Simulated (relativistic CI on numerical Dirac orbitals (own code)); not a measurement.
# Cf⁷⁰⁺: q coefficients and field-shift factors

These numbers are calculated, not measured: Dirac-Coulomb-Breit CI, orbitals from a KLI potential per configuration, derivatives by finite differences, unscaled Slater integrals, QED left out (own radial code, finite nucleus).

Configuration list (outside the closed core [Ne] 3s2): 3p6.3d10, 3p6.3d9.4s, 3p6.3d9.4p, 3p6.3d9.4d, 3p5.3d10.4s, 3p6.3d9.4f, 3p6.3d8.4s2, 3p5.3d10.4p. Levels of other configurations are missing.

With x = (α/α₀)² − 1 an excitation energy changes as ω = ω₀ + qx; K = 2q/ω₀ is the relative enhancement. Terms are leading LS components, so labels can repeat. The field-shift factor is F = δν/δ⟨r²⟩ for the transition from the lowest level.

Lowest level 3p6.3d10 1S_0.

```
            Level  ω₀ (cm⁻¹)    q (cm⁻¹)        K  F (GHz/fm²)
  3p6.3d9.4s 3D_3   24848478  -7.418e+06   -0.597        29300
  3p6.3d9.4s 1D_2   24873119  -7.409e+06   -0.596        29200
 3p6.3d9.4p 3P°_2   26194160  -7.004e+06   -0.535         5090
 3p6.3d9.4p 3F°_3   26205850  -7.007e+06   -0.535         5060
  3p6.3d9.4s 3D_1   26898914    -5.3e+06   -0.394        29500
  3p6.3d9.4s 3D_2   26912535  -5.299e+06   -0.394        29500
 3p6.3d9.4p 3F°_2   28240392  -4.897e+06   -0.347         5290
 3p6.3d9.4p 3D°_1   28286723  -4.878e+06   -0.345         5280
 3p6.3d9.4p 3F°_4   29923485  -1.524e+06   -0.102         1140
 3p6.3d9.4p 1D°_2   29940532  -1.542e+06   -0.103         1310
 3p6.3d9.4p 1P°_1   29954234  -1.545e+06   -0.103         1370
 3p6.3d9.4p 3D°_3   29985068  -1.517e+06   -0.101         1140
3p5.3d10.4s 3P°_2   31509448  -4.831e+06   -0.307        29200
3p5.3d10.4s 1P°_1   31552164  -4.793e+06   -0.304        29000
  3p6.3d9.4d 3P_1   31707128  -1.445e+06  -0.0911         1320
  3p6.3d9.4d 3G_4   31774437  -1.364e+06  -0.0859         1190
  3p6.3d9.4d 3D_2   31788257  -1.397e+06  -0.0879         1250
  3p6.3d9.4d 3F_3   31823424  -1.356e+06  -0.0852         1200
 3p6.3d9.4p 3P°_0   31938685      604700   0.0379         1370
 3p6.3d9.4p 3F°_3   31989911      594600   0.0372         1360
 3p6.3d9.4p 3P°_1   31993570      528600    0.033         1730
 3p6.3d9.4p 3D°_2   32028421      546600   0.0341         1630
  3p6.3d9.4d 1P_1   32482152     -577500  -0.0356         1280
```

At this charge energies of transitions that change n are usually good to better than 1 %, and those within a shell (Δn = 0) to a few per cent.
